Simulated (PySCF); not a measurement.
**Finite-field polarisability of Sn²⁺ (tin, charge +2)**

[Kr] 4d10 5s2, closed-shell 1S. Calculation: PySCF 2.14, in x2c-QZVPPall with one added diffuse shell each of s, p, d, f type (14s10p8d5f1g, 128 functions); the spin-free X2C one-electron Hamiltonian (Gaussian nucleus). Frozen: [Kr] 4d10. Energy changes in a uniform field (μhartree):

```csv
axis,F (au),HF,MP2,CCSD,CCSD(T)
x,0.0033,-97.480,-95.130,-93.335,-93.335
x,0.0066,-389.936,-380.541,-373.372,-373.372
```

Question: Derive α along x at CCSD(T) from the two fields.

Answer: With ΔE = −αF²/2 − γF⁴/24, α = −(16 ΔE(F) − ΔE(2F))/(6F²) = 17.14 bohr³.

Question: And the mean polarisability at each level?

Answer: HF 17.90, MP2 17.47, CCSD 17.14, CCSD(T) 17.14 bohr³.
